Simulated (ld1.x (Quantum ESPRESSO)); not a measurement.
# Pseudopotential generation for actinium: TM, PBEsol, scalar-relativistic.

* Element: actinium (Ac)
* Generator: ld1.x (Quantum ESPRESSO) 7.5
* Type: norm-conserving Troullier–Martins (Kleinman–Bylander form)
* Functional: PBEsol
* Relativity: scalar-relativistic
* Frozen core: [Rn]
* Valence charge: 3
* Reference configuration: 5f0 6d1 7s1.75 7p0.25
* Partial waves: 7s (bound): rc 3.40 bohr; 7p (bound): rc 4.05 bohr; 6d (bound): rc 3.55 bohr; 5f (bound, empty): rc 1.85 bohr
* Local potential: all-electron potential smoothed inside 3.15 bohr (lloc = -1)
* Core correction: a·sin(br)/r model core inside 1.60 bohr

Poles of the logarithmic derivatives, all-electron (AE) and pseudo (PS). Narrow ghost or core levels that the grid stepped over were put in at their known energies. s: poles at 0.4, 3.7 (AE) and -1.7, 0.3, 2.4 (PS) Ry. p: poles at -1.5, 1.2, 4.8 (AE) and -0.3, 1.2, 3.7 (PS) Ry. d: poles at 0.1, 2.6 (AE) and 0.1, 2.5 (PS) Ry. f: poles at 0.0, 1.8, 4.7 (AE) and 0.0, 1.9 (PS) Ry. Test radius 4.39 bohr.

* Cutoffs needed: 8 Ry and 10 Ry (the cutoffs (Ry, on a coarse ladder) from which the occupation-weighted sum of valence levels, in a spherical-Bessel basis at the reference potential, stays within 10 and 1 mRy of its value at 400 Ry) The cutoffs count occupied waves only; the empty 5f level needs 70 Ry at the loose tolerance.
* Ghost test: ghost states, extra bound levels that the all-electron valence spectrum of the same l lacks: s at -23.1 eV, p at -4.6 eV; a true bound ghost makes a file unfit for plane-wave use (spherical-Bessel basis up to 400 Ry, 20 bohr box)
* Configuration tests: 2 of 7 tests not solved or not reliable; not counted: 5f0 6d1 7s0 7p1 (solver errors, printed error -1.9 eV); 5f1 6d0 7s2 7p0 (all-electron atom not converged, printed error +1041 eV)

Run time: the calculation behind this took 4 s (wall time) on one thread (processor not recorded).
